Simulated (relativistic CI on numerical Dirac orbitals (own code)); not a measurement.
**Forbidden transitions in Bk¹⁰⁺**

These numbers are calculated, not measured: Dirac-Coulomb-Breit CI, separate exchange-only KLI orbitals for each configuration, model QED (radiative potential, 1s self-energy scaled to tabulated hydrogen-like ionisation energies), unscaled Slater integrals (own radial code, finite nucleus).

Configuration list (outside the closed core [Xe] 4f14 5d10 6s2): 5f⁵6p², 5f⁶7s. The list is cut by size and lacks configurations that can hold low levels.

```
λ vac (nm)                Lower                Upper  Type   A (s⁻¹)  log gf
    326.71    5f⁵6p² ⁶H°5/2 [1]   5f⁵6p² ⁶F°5/2 [12]    M1  5.94e+01   -6.24
    363.80    5f⁵6p² ⁶H°7/2 [2]   5f⁵6p² ⁴I°9/2 [16]    M1  1.59e+02   -5.50
    376.54    5f⁵6p² ⁶F°3/2 [4]   5f⁵6p² ⁴D°1/2 [22]    M1  1.67e+02   -6.15
    410.54    5f⁵6p² ⁶H°9/2 [5]   5f⁵6p² ⁴G°7/2 [20]    M1  9.79e+01   -5.70
    452.95    5f⁵6p² ⁶F°5/2 [3]   5f⁵6p² ⁴P°5/2 [19]    M1  1.31e+02   -5.62
    453.47    5f⁵6p² ⁶H°7/2 [2]   5f⁵6p² ⁶F°5/2 [12]    M1  9.17e+01   -5.77
    478.55    5f⁵6p² ⁶H°9/2 [5]  5f⁵6p² ⁴K°11/2 [18]    M1  7.90e+01   -5.49
    492.19    5f⁵6p² ⁶H°9/2 [5]   5f⁵6p² ⁴I°9/2 [16]    M1  3.29e+01   -5.92
    549.83    5f⁵6p² ⁶F°1/2 [6]   5f⁵6p² ⁴F°3/2 [15]    M1  1.29e+02   -5.63
    559.07    5f⁵6p² ⁶F°7/2 [8]   5f⁵6p² ⁴G°7/2 [20]    M1  4.23e+01   -5.80
    631.22    5f⁵6p² ⁶F°5/2 [3]   5f⁵6p² ⁶F°5/2 [12]    M1  4.43e+01   -5.80
    648.51  5f⁵6p² ⁴I°15/2 [10]  5f⁵6p² ⁴M°17/2 [21]    M1  6.10e+01   -5.16
    651.94   5f⁵6p² ⁶H°11/2 [7]  5f⁵6p² ⁴K°11/2 [18]    M1  3.67e+01   -5.55
    660.96   5f⁵6p² ⁶H°11/2 [7]  5f⁵6p² ⁴L°13/2 [17]    M1  3.71e+01   -5.47
    662.15    5f⁵6p² ⁶F°3/2 [4]   5f⁵6p² ⁶F°5/2 [12]    M1  8.21e+01   -5.49
    677.24    5f⁵6p² ⁶H°5/2 [1]    5f⁵6p² ⁶F°5/2 [3]    M1  5.36e+01   -5.66
    909.77   5f⁵6p² ⁶H°13/2 [9]  5f⁵6p² ⁴L°13/2 [17]    M1  3.43e+01   -5.23
    1168.8    5f⁵6p² ⁶H°5/2 [1]    5f⁵6p² ⁶H°7/2 [2]    M1  4.68e+01   -5.11
    1274.1  5f⁵6p² ⁴I°15/2 [10]  5f⁵6p² ⁴M°15/2 [14]    M1  2.90e+01   -4.95
    1394.7    5f⁵6p² ⁶H°7/2 [2]    5f⁵6p² ⁶H°9/2 [5]    M1  3.60e+01   -4.98
```

Terms are leading LS components. Brackets give the number of a level in order of energy, since labels repeat. The list gives strong lines, with weight on those to low levels, among the lowest 200 of 3434 levels, so that lines to higher ones, which can be the strongest, are missing. Levels whose partners in the same complex of configurations lie outside the list can be far off, and so can their lines. Rates are taken at the computed energies, electric ones in the length gauge.

At this charge energies of transitions that change n are usually good to better than 1 %, and those within a shell (Δn = 0) to a few per cent. Terms inside the open d or f shell come out 10 to 20 % too wide with unscaled integrals. Levels and lines within the n = 5 or 6 shells can be off by up to 10 % or somewhat more, and those that change n by about 2 %, since core polarisation is missing.

LS names give the leading component of a level, which can be under half, so a name can repeat, a term be missing and a line seem to break the LS rules.

The run behind this took 3.8 s on one thread (processor not recorded).
